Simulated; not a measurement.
Telling isomers of CH5AgFNSi apart by their spectra

These gas-phase data were calculated for one isomer of CH5AgFNSi at B3LYP-D3(BJ)/def2-SVP (harmonic, unscaled wavenumbers; equilibrium rotational constants with average atomic masses):

```
rotational constants            : 3.151, 1.269, 1.002 GHz
all wavenumbers above 1500 cm⁻¹ : 3575, 3085, 3049, 2986, 2207
```

Candidates:

(1) `CN[Si@H](F)[Ag]`, a singlet
(2) `C[Si@](N)(F)[Ag]`, a singlet

Q: Which candidate do the data belong to?

A: Candidate (1). The band at 2207 cm⁻¹ lies where the Si–H stretch is expected; (2) has no mode between 2000 and 2380 cm⁻¹.

The same quantities for all candidates:

|  | rotational constants (GHz) | wavenumbers above 1500 cm⁻¹ | E above the lowest, B3LYP-D3(BJ)/def2-SVP (kcal/mol) |
| --- | --- | --- | --- |
| (1) | 3.151, 1.269, 1.002 | 3575, 3085, 3049, 2986, 2207 | 16.5 |
| (2) | 3.554, 1.151, 1.142 | 3652, 3546, 3138, 3114, 3023, 1538 | 0.0 |

Each candidate is one conformer. Atoms past krypton carry core potentials. Programs: an electronic-structure code.

Cost: 4 timed runs behind this (inputs of 10 atoms) needed 65 s to 2.3 min of wall time each, on 2 threads of Arm Neoverse V2. Launch command: `dft run input.yaml --threads 2 --pin off --max-ram 4350MiB --events-out events.jsonl --progress --plain --runs-dir runs`. The hosts were shared, so the times are rough. The program was a development build.
